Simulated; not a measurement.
Born–Oppenheimer molecular dynamics of C2H10OSi (14 atoms, charge 0, multiplicity 1). It starts at the highest image of a converged band. Of that band: Neighbouring images differ by up to 2.7 eV, so the band resolves the path poorly. A vibrational analysis at the climbing image gives one clearly imaginary mode, 1409i cm⁻¹: a first-order saddle point.

The calculation used RKS B3LYP-D4/def2-SVP.

```json
{
 "ensemble": "NVE (velocity Verlet)",
 "time step": "0.5 fs",
 "steps asked": "200",
 "starting velocities drawn for": "100 K",
 "seed": "11705"
}
```

First frame:

```xyz
14
Properties=species:S:1:pos:R:3
Si 0.029 1.020 0.526
C 1.012 -0.945 0.784
O -0.111 0.728 -1.138
C -1.061 -0.107 -1.736
H 0.971 2.156 0.427
H -1.406 0.971 0.930
H 0.732 0.045 1.669
H 0.374 1.008 2.198
H 1.472 -1.439 1.659
H 1.781 -0.815 0.011
H 0.202 -1.591 0.421
H -0.668 -1.132 -1.886
H -1.335 0.291 -2.728
H -1.993 -0.189 -1.138
```

Problem. What does the run give?

Solution. The run went to its last step.

- steps done: 200
- time covered: 100 fs
- mean temperature over the second half: 1378 K
- spread of the potential energy over the second half: 14.7 meV per atom
- mean potential energy of the second half above the start: -141.6 meV per atom

The conserved energy stayed within 0.14 meV per atom of its start (net change 0.076 meV per atom), so the integration is sound. The system heated up, since it started high on the potential surface and ran downhill. A run of 0.1 ps of so small a system gives no equilibrium averages. The orbitals stay closed-shell, which can raise the energy where a bond breaks towards radicals; this wasn't checked here.

Problem. What happens to the structure?

Solution. The step under study would form Si1–H8, C2–H7 and break Si1–C2, H7–H8. These pairs go: Si1–H8 1.71 → 11.59 Å, C2–H7 1.36 → 12.05 Å, Si1–C2 2.21 → 1.80 Å, H7–H8 1.16 → 0.71 Å. In the last frame they stand as before the step (other bonds may differ from the relaxed reactants and products). Also parted: Si1–H7 1.66 → 11.83 Å. It ends as C2H8OSi + H2. Pairs count as bonded within 1.25 times the sum of covalent radii (0.12 Å more for H–H). This is one draw of velocities; another would differ in detail.

Problem. How do temperature and energy run in time?

Solution. 
```tsv
time (fs)	T (K)	potential energy less start (eV)	conserved less start (meV/atom)
0.0	100	0.000	0.00
3.0	55	0.071	0.05
6.0	37	0.098	0.03
9.0	70	0.048	0.06
12.0	230	-0.202	0.05
15.0	492	-0.607	0.05
18.0	925	-1.281	-0.08
21.0	1256	-1.793	-0.05
24.0	1428	-2.059	0.05
27.0	1519	-2.201	0.02
30.0	1574	-2.288	-0.09
33.0	1566	-2.276	-0.13
36.0	1422	-2.050	0.04
39.0	1332	-1.910	0.11
42.0	1389	-1.999	0.02
45.0	1536	-2.228	-0.11
48.0	1591	-2.314	-0.08
51.0	1568	-2.276	0.05
54.0	1529	-2.216	0.05
57.0	1437	-2.074	-0.03
60.0	1297	-1.858	-0.07
63.0	1151	-1.630	0.00
66.0	1101	-1.551	0.09
69.0	1183	-1.679	0.01
72.0	1290	-1.846	-0.05
75.0	1390	-2.001	-0.04
78.0	1459	-2.109	0.01
81.0	1461	-2.111	0.06
84.0	1487	-2.153	-0.05
87.0	1502	-2.177	-0.09
90.0	1474	-2.132	-0.03
93.0	1396	-2.009	0.07
96.0	1330	-1.908	0.05
99.0	1367	-1.966	-0.07
```

The run took 7.9 min on 2 threads of Arm Neoverse V1, on a shared host, peak memory 0.23 GiB.
